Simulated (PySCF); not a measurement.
One of the candidates below gave these computed data.

All candidates are C7H8.

| technique | computed result |
| --- | --- |
| Rotational structure | rotational constants A, B, C: 5.609, 2.560, 1.777 GHz [GFN2-xTB] |
| Dipole | 0.39 D [wB97X-D/def2-SVPD] |
| UV, first state | lowest singlet excitation: 5.49 eV (226 nm, f = 0.003) [TDDFT wB97X-D/def2-SVPD] |
| Polarisability | 78.9 au [wB97X-D/def2-SVPD] |
| Triplet | lowest triplet excitation (Tamm–Dancoff): 4.25 eV [TDA wB97X-D/def2-SVPD] |
| UV, strongest line | among the 8 lowest singlet transitions: S4 at 7.14 eV (174 nm, f = 0.740) [TDDFT wB97X-D/def2-SVPD] |

The electronic properties come from PySCF, for the isolated species, density fitting. Levels stand in brackets. Isolated species at its GFN2-xTB geometry, gas phase.

Task: Which candidate is it?
A. `C#CCC(=C)C=C`
B. `Cc1ccccc1`
C. `C#CC(=C)CC=C`

Result: B. It is `Cc1ccccc1`. Numbering: `[CH3:1][c:2]1[cH:3][cH:4][cH:5][cH:6][cH:7]1`. Its formula, C7H8, gives 4 degrees of unsaturation: 1 ring and 3 π bonds in the structure found (Kekulé form). By its constants the optimised geometry is an asymmetric top.

The others, at the same levels:
- `C#CC(=C)CC=C` fails: its computed lowest singlet excitation is 5.66 eV (219 nm, f = 0.006) (against 5.49 eV), lowest triplet excitation (Tamm–Dancoff) is 3.63 eV (against 4.25 eV) and strongest line among the 8 lowest singlet transitions is S2 at 5.77 eV (215 nm, f = 0.234) (against S4 at 7.14 eV).
- `C#CCC(=C)C=C` fails: its computed lowest singlet excitation is 5.87 eV (211 nm, f = 0.505) (against 5.49 eV), lowest triplet excitation (Tamm–Dancoff) is 3.39 eV (against 4.25 eV) and static isotropic polarisability is 83.5 au (against 78.9 au).

Each candidate is one conformer, not necessarily the lowest. The conformers computed, where there is a choice (atom-mapped SMILES and torsion angles):
- `[CH:1]#[C:2][C:3](=[CH2:4])[CH2:5][CH:6]=[CH2:7]`: C2–C3–C5–C6 68°, C3–C5–C6–C7 120°
- `[CH:1]#[C:2][CH2:3][C:4](=[CH2:5])[CH:6]=[CH2:7]`: C2–C3–C4–C5 111°, C3–C4–C6–C7 3°

Run times: 3 timed runs behind this (TDDFT wB97X-D/def2-SVPD; inputs of 15 atoms) took 33 to 49 s of wall time each, on one thread of Arm Neoverse V1 (where recorded). Some hosts were shared, so the times are rough.
